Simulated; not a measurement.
Consider the ligand exchange at the Si–C bond: `[AlH2][SiH2]CS[SiH3]` + PH₃ → `[AlH2][SiH2]P` + `CS[SiH3]`.

Computed with an electronic-structure code on PBE0-D4/def2-TZVP structures; ΔE is electronic, products minus reactants. CCSD(T)/CBS is the MP2 limit (def2-TZVPP, def2-QZVPP) plus CCSD(T) − MP2 in def2-TZVPP, frozen cores. This one scheme is used for every species. DFT in def2-TZVPP. B3LYP here is the variant with VWN-RPA as its local correlation; programs differ in this. One conformer a species, not always the lowest. Close contacts that the SMILES don't draw, and that count in the energies: S···Al 2.52 Å in `[AlH2][SiH2]CS[SiH3]`.

```csv
level,ΔE (kcal/mol),difference from CCSD(T)/CBS
PBE-D4,2.7,0.0
r2SCAN-D4,2.5,-0.2
PBE0-D4,2.6,-0.1
B3LYP-D4,1.9,-0.8
ωB97X-V,2.4,-0.3
ωB97M-V,3.8,1.1
B2PLYP,0.5,-2.2
PBE,0.4,-2.3
r2SCAN,1.9,-0.8
PBE0,0.6,-2.1
B3LYP,-1.7,-4.4
HF/def2-TZVPP,-3.7,-6.4
MP2/def2-TZVPP,3.9,1.2
SCS-MP2/def2-TZVPP,2.7,0.0
CCSD/def2-TZVPP,1.8,-0.9
CCSD(T)/def2-TZVPP,3.0,0.3
HF/def2-QZVPP,-3.8,-6.5
MP2/def2-QZVPP,3.7,1.0
SCS-MP2/def2-QZVPP,2.4,-0.3
HF/CBS(def2),-3.8,-6.5
MP2/CBS(def2),3.6,0.9
CCSD/CBS(def2),1.5,-1.2
CCSD(T)/CBS,2.7,0
```

Largest T1 diagnostic among the species: 0.014.

The D4 term adds +3.6 kcal/mol with B3LYP and +2.0 kcal/mol with PBE0; it sums over pairs of atoms, weighted by their polarisabilities, and B3LYP, whose exchange is more repulsive, gets the larger term. In def2-TZVPP, CCSD(T) changes the Hartree–Fock value by +6.7 kcal/mol (the triples alone add +1.2 kcal/mol) and MP2 changes it by +7.6 kcal/mol.

CCSD(T)/CBS has its own doubt, a few kJ/mol and more with outer-core shells, so smaller differences from it don't rank the levels.

Wall times of runs on species here (4 to 14 atoms): PBE-D4/def2-TZVPP single point (4 runs), 0.7 to 4.8 s each; B97M-V/def2-TZVPP single point (3 runs), 2.4 to 5.5 s each; PBE0-D4/def2-TZVP relaxation (4 runs), 2.5 to 63 s each; PBE0-D4/def2-TZVP vibrational analysis (3 runs), 8.5 to 72 s each. They ran on 2 to 4 threads of various Arm Neoverse and Intel Xeon processors (where recorded). Some hosts were shared with other jobs. The program was a development build.
